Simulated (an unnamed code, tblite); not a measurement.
Series CuX(NH3): gap (eV) at several levels, gas phase, relaxed structures; the unnamed code, xTB through tblite. Core potentials for I in the def2 sets, no spin–orbit coupling. Singlets are spin-restricted. Names give formal oxidation states. A dash marks a value that wasn't run or was left out as unsound. The structures are stationary points that may keep the symmetry of their start.

```json
{"species": "Cu(NH3)F (CuNFH3)", "state": "singlet", "geometry": "PBE-D4/def2-TZVP", "GFN1-xTB": "4.73", "GFN2-xTB": "6.88", "PBE-D4/def2-SVP": "2.93", "PBE-D4/def2-TZVPD": "3.20", "PBE0-D4/def2-SVP": "5.38", "PBE0-D4/def2-TZVPD": "5.33"}
{"species": "Cu(NH3)I (CuINH3)", "state": "singlet", "geometry": "PBE-D4/def2-TZVP", "GFN1-xTB": "5.02", "GFN2-xTB": "7.00", "PBE-D4/def2-SVP": "3.04", "PBE-D4/def2-TZVPD": "3.02", "PBE0-D4/def2-SVP": "5.07", "PBE0-D4/def2-TZVPD": "4.84"}
{"species": "Cu(NH3)H (CuNH4)", "state": "singlet", "geometry": "r2SCAN-D4/def2-TZVP", "GFN1-xTB": "5.33", "GFN2-xTB": "6.74", "PBE-D4/def2-SVP": "3.38", "PBE-D4/def2-TZVPD": "3.17", "PBE0-D4/def2-SVP": "5.35", "PBE0-D4/def2-TZVPD": "4.93"}
{"species": "Cu(NH3)(CN) (CH3CuN2)", "state": "singlet", "geometry": "r2SCAN-D4/def2-SVP", "GFN1-xTB": "4.62", "GFN2-xTB": "4.54", "PBE-D4/def2-SVP": "3.92", "PBE-D4/def2-TZVPD": "3.77", "PBE0-D4/def2-SVP": "6.15", "PBE0-D4/def2-TZVPD": "5.85"}
{"species": "Cu(NH3)(OH) (CuNOH4)", "state": "singlet", "geometry": "r2SCAN-D4/def2-TZVP", "GFN1-xTB": "4.70", "GFN2-xTB": "6.84", "PBE-D4/def2-SVP": "2.34", "PBE-D4/def2-TZVPD": "2.65", "PBE0-D4/def2-SVP": "4.78", "PBE0-D4/def2-TZVPD": "4.91"}
{"species": "Cu(NH3)(NH2) (CuN2H5)", "state": "singlet", "geometry": "r2SCAN-D4/def2-TZVP", "GFN1-xTB": "3.84", "GFN2-xTB": "6.12", "PBE-D4/def2-SVP": "2.15", "PBE-D4/def2-TZVPD": "2.39", "PBE0-D4/def2-SVP": "4.23", "PBE0-D4/def2-TZVPD": "4.26"}
{"species": "Cu(NH3)Me (CH6CuN)", "state": "singlet", "geometry": "PBE0-D4/def2-TZVP", "GFN1-xTB": "4.72", "GFN2-xTB": "6.84", "PBE-D4/def2-SVP": "3.20", "PBE-D4/def2-TZVPD": "3.02", "PBE0-D4/def2-SVP": "5.01", "PBE0-D4/def2-TZVPD": "4.68"}
{"species": "Cu(NH3)(SiH3) (CuSiNH6)", "state": "singlet", "geometry": "PBE0-D4/def2-TZVP", "GFN1-xTB": "4.17", "GFN2-xTB": "5.05", "PBE-D4/def2-SVP": "3.53", "PBE-D4/def2-TZVPD": "3.36", "PBE0-D4/def2-SVP": "5.30", "PBE0-D4/def2-TZVPD": "4.94"}
{"species": "Cu(NH3)(vinyl) (C2H6CuN)", "state": "singlet", "geometry": "PBE-D4/def2-SVP", "GFN1-xTB": "3.96", "GFN2-xTB": "4.06", "PBE-D4/def2-SVP": "3.20", "PBE-D4/def2-TZVPD": "3.00", "PBE0-D4/def2-SVP": "5.08", "PBE0-D4/def2-TZVPD": "4.73"}
{"species": "Cu(NH3)(SMe) (CH6CuNS)", "state": "singlet", "geometry": "PBE0-D4/def2-SVP", "GFN1-xTB": "4.27", "GFN2-xTB": "4.55", "PBE-D4/def2-SVP": "2.18", "PBE-D4/def2-TZVPD": "2.21", "PBE0-D4/def2-SVP": "4.15", "PBE0-D4/def2-TZVPD": "3.97"}
```

Task: Estimate the rows for Cu(NH3)Br (CuBrNH3) (singlet, PBE0-D4/def2-TZVP geometry); Cu(NH3)Cl (CuNClH3) (singlet, B3LYP-D4/def2-TZVP geometry); Cu(NH3)(SH) (CuSNH4) (singlet, r2SCAN-D4/def2-TZVP geometry); Cu(NH3)(NCS) (CH3CuN2S) (singlet, PBE-D4/def2-SVP geometry).

Result: 
```tsv
species	state	geometry	GFN1-xTB	GFN2-xTB	PBE-D4/def2-SVP	PBE-D4/def2-TZVPD	PBE0-D4/def2-SVP	PBE0-D4/def2-TZVPD
Cu(NH3)Br (CuBrNH3)	singlet	PBE0-D4/def2-TZVP	5.08	7.30	3.12	3.22	5.37	5.26
Cu(NH3)Cl (CuNClH3)	singlet	B3LYP-D4/def2-TZVP	5.30	7.25	3.09	–	5.50	–
Cu(NH3)(SH) (CuSNH4)	singlet	r2SCAN-D4/def2-TZVP	4.54	5.51	2.50	–	4.55	–
Cu(NH3)(NCS) (CH3CuN2S)	singlet	PBE-D4/def2-SVP	4.01	4.02	2.51	2.46	4.47	4.24
```

Over the 12 species that have every level, the mean is 4.54 at GFN1-xTB, 5.83 at GFN2-xTB, 2.96 at PBE-D4/def2-SVP, 2.96 at PBE-D4/def2-TZVPD, 5.03 at PBE0-D4/def2-SVP, 4.83 at PBE0-D4/def2-TZVPD. Orbital gaps grow with the share of exact exchange and aren't one observable across functionals.

Time and hardware: timed runs behind this (inputs of 6 to 10 atoms) on various AMD EPYC, Arm Neoverse and Intel Xeon processors. Among them: PBE0-D4/def2-SVP single point in the unnamed code (14 runs, 6 to 10 atoms), 0.55 to 2.3 s each on 2 to 4 threads; PBE0-D4/def2-TZVPD single point in the unnamed code (24 runs, 6 to 10 atoms), 0.85 to 16 s each on 2 to 4 threads; B3LYP-D4/def2-TZVP relaxation in the unnamed code (6 atoms), 5.5 s on 4 threads; r2SCAN-D4/def2-SVP relaxation in the unnamed code (7 atoms), 9 s on 4 threads; PBE0-D4/def2-SVP relaxation in the unnamed code (10 atoms), 12 s on 4 threads. The hosts were shared, and the unnamed code was a development build.
